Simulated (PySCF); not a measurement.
A side-by-side comparison of computed properties.

First species: C₅HFN₂.
SMILES with atom numbers: `[N:1]#[C:2][C:3]#[C:4][C@@H:5]([F:6])[C:7]#[N:8]` (hydrogens: H9 on C5)

Structure used (GFN2-xTB), in Å, numbered top down from 1:
```xyz
9
C5HFN2 angstrom
N      3.8808    0.2006    0.6897
C      2.7533    0.0709    0.5215
C      1.4116   -0.0867    0.3264
C      0.2327   -0.2569    0.1336
C     -1.1997   -0.4128   -0.0452
F     -1.8430   -0.4846    1.1720
C     -1.7064    0.7199   -0.8181
N     -2.0912    1.6062   -1.4230
H     -1.4245   -1.3506   -0.5820
```

Second species: C4H7ClSi.
SMILES with atom numbers: `[SiH3:1][C@@H:2]1[CH:3]=[C:4]([Cl:5])[CH2:6]1` (hydrogens: H7, H8, H9 on Si1; H10 on C2; H11 on C3; H12, H13 on C6)

Levels: PBE0/def2-SVPD for dipole moment, HOMO energy, LUMO energy, HOMO–LUMO gap, static isotropic polarisability and electronic spatial extent ⟨r²⟩ about the centre of nuclear charge; TDDFT PBE0/def2-SVPD for lowest singlet excitation; TDA PBE0/def2-SVPD for lowest triplet excitation (Tamm–Dancoff); GFN2-xTB for rotational constant A and rotational constant C. Geometries: GFN2-xTB. Each species is one conformer at its optimised geometry, gas phase, non-relativistic unless stated. Electronic properties by PySCF.

Values for the first species:

* Dipole moment: 3.09 D
* HOMO energy: -9.48 eV
* LUMO energy: -2.77 eV
* HOMO–LUMO gap: 6.71 eV
* Lowest singlet excitation: 4.86 eV
* Lowest triplet excitation (Tamm–Dancoff): 4.04 eV
* Static isotropic polarisability: 69.3 au
* Electronic spatial extent ⟨r²⟩ about the centre of nuclear charge: 1235 bohr²
* Rotational constant A: 4.751 GHz
* Rotational constant C: 0.816 GHz

Problem. Estimate the same properties for the second species, and the change in each.

Solution. 
```tsv
property	first	second	second less first
dipole moment	3.09 D	1.50 D	-1.59 D
HOMO energy	-9.48 eV	-7.03 eV	+2.45 eV
LUMO energy	-2.77 eV	-0.12 eV	+2.65 eV
HOMO–LUMO gap	6.71 eV	6.91 eV	+0.20 eV
lowest singlet excitation	4.86 eV	6.25 eV	+1.39 eV
lowest triplet excitation (Tamm–Dancoff)	4.04 eV	4.07 eV	+0.03 eV
static isotropic polarisability	69.3 au	87.6 au	+18.3 au
electronic spatial extent ⟨r²⟩ about the centre of nuclear charge	1235 bohr²	1146 bohr²	-89 bohr²
rotational constant A	4.751 GHz	7.253 GHz	+2.502 GHz
rotational constant C	0.816 GHz	1.005 GHz	+0.189 GHz
```

On the first: S1 lies 1.85 eV below the HOMO–LUMO gap; its leading configuration is HOMO→LUMO, weight 0.93. The polarisability is 10.27 Å³ as a volume (1 au = 0.148185 Å³), or 1.28 au for each of the 54 electrons.

On the second: No computed singlet falls in the visible range (750 to 380 nm, 1.65 to 3.26 eV); S1 lies 2.99 eV above its blue end. S1 lies 0.66 eV below the HOMO–LUMO gap; its leading configuration is HOMO→LUMO, weight 0.88.

Of two timed runs behind this (TDDFT PBE0/def2-SVPD; inputs of 9 to 13 atoms), the shorter took 31 s of wall time and the longer 54 s, on one thread of Arm Neoverse N1 or Intel Xeon Platinum 8488C. The hosts were shared, so the times are rough.
